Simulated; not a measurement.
All-electron atom: Es10+ in [Hg] 5f7 6p2 (the NIST ground configuration). All-electron calculation, Dirac Kohn-Sham, PBE, spin-unpolarised, spherical densities, point nucleus; open shells are shared between the two j in proportion to 2j + 1. Program: a radial shooting solver on a logarithmic mesh with Libxc functionals.

Spin-orbit splittings of the eigenvalues, e(l+1/2) - e(l-1/2), with zeta = 2 splitting/(2l+1) and mean radii in bohr:

| shell | occ. | splitting (eV) | zeta (eV) | <r> j=l-1/2 | <r> j=l+1/2 |
|---|---|---|---|---|---|
| 2p | 6 | 5558 | 3705 | 0.04023 | 0.05148 |
| 3p | 6 | 1305 | 870.3 | 0.1228 | 0.1430 |
| 3d | 10 | 252.3 | 100.9 | 0.1227 | 0.1285 |
| 4p | 6 | 353.0 | 235.3 | 0.2807 | 0.3192 |
| 4d | 10 | 62.92 | 25.17 | 0.3131 | 0.3241 |
| 4f | 14 | 17.38 | 4.965 | 0.3073 | 0.3126 |
| 5p | 6 | 91.54 | 61.02 | 0.5940 | 0.6724 |
| 5d | 10 | 13.90 | 5.562 | 0.7300 | 0.7550 |
| 5f | 7 | 2.469 | 0.7055 | 0.9337 | 0.9488 |
| 6p | 2 | 21.31 | 14.21 | 1.250 | 1.400 |
| 6d | 0 | 2.978 | 1.191 | 1.622 | 1.664 |

The run behind this took 0.23 s of wall time on one thread (processor not recorded).
